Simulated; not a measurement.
Reactions of C$_{3}$H$_{9}$BO (`CBCOC`).

Computed with an electronic-structure code on PBE0-D4/def2-TZVP structures; ΔE is electronic, products minus reactants. CCSD(T)/CBS adds triple-zeta CCSD(T) − MP2 to the extrapolated MP2 energy (def2 sets, frozen cores). This one scheme is used for every species. Functionals use def2-TZVPP. B3LYP here is the variant with VWN-RPA as its local correlation; programs differ in this. def2 core potentials past Kr. For In outer-core shells are correlated without core-valence functions, which leaves a few kJ/mol of doubt a bond. One conformer a species, not always the lowest.

```json
{"reaction": "`CBCOC` + `OC=S` → `CBCC(O)=S` + CH₃OH", "B3LYP-D4 (kJ/mol)": "-58", "ωB97M-V (kJ/mol)": "-63", "PBE0-D4 (kJ/mol)": "-67", "B2PLYP (kJ/mol)": "-59"}
{"reaction": "`CBCOC` + `[AlH3]` → `CB[CH2][AlH2]` + CH₃OH", "B3LYP-D4 (kJ/mol)": "-106", "ωB97M-V (kJ/mol)": "-110", "PBE0-D4 (kJ/mol)": "-114", "B2PLYP (kJ/mol)": "-110"}
{"reaction": "`CBCOC` + `[SH][In]([Cl])[Cl]` → `C[S][In]([Cl])[Cl]` + `BCOC`", "B3LYP-D4 (kJ/mol)": "70", "ωB97M-V (kJ/mol)": "75", "PBE0-D4 (kJ/mol)": "74", "B2PLYP (kJ/mol)": "72"}
{"reaction": "`CBCOC` + `[SiH3]N[SiH3]` → `CBN([SiH3])[SiH3]` + `COC`", "B3LYP-D4 (kJ/mol)": "-111", "ωB97M-V (kJ/mol)": "-108", "PBE0-D4 (kJ/mol)": "-109", "B2PLYP (kJ/mol)": "-109"}
{"reaction": "`CBCOC` + `BOC(=N)Cl` → `BBCOC` + `COC(=N)Cl`", "B3LYP-D4 (kJ/mol)": "220", "ωB97M-V (kJ/mol)": "226", "PBE0-D4 (kJ/mol)": "216", "B2PLYP (kJ/mol)": "225"}
{"reaction": "`CBCOC` + `N[SiH](S)Cl` → `CS[SiH](N)Cl` + `CBCO`", "B3LYP-D4 (kJ/mol)": "-17", "ωB97M-V (kJ/mol)": "-20", "PBE0-D4 (kJ/mol)": "-22", "B2PLYP (kJ/mol)": "-16"}
```

Task: Give the CCSD(T)/CBS values in the same order. (An estimate is asked.)

Result: The calculation gave: -68, -116, 70, -112, 226, -22 kJ/mol.

Largest T1 diagnostic: 0.018, for `OC=S`.

Wall times of runs on species here (4 to 15 atoms): PBE0-D4/def2-TZVPP single point (18 runs), 0.35 to 9.5 s each on 2 to 4 threads, plus one NVIDIA H100 GPU for one of the runs; PBE0-D4/def2-TZVP vibrational analysis (15 runs), 6 s to 3.9 min each on 2 to 4 threads, plus one NVIDIA H100 GPU for one of the runs. They ran on various AMD EPYC, Arm Neoverse and Intel Xeon processors (where recorded). Some hosts and some GPUs were shared, and the program was a development build.
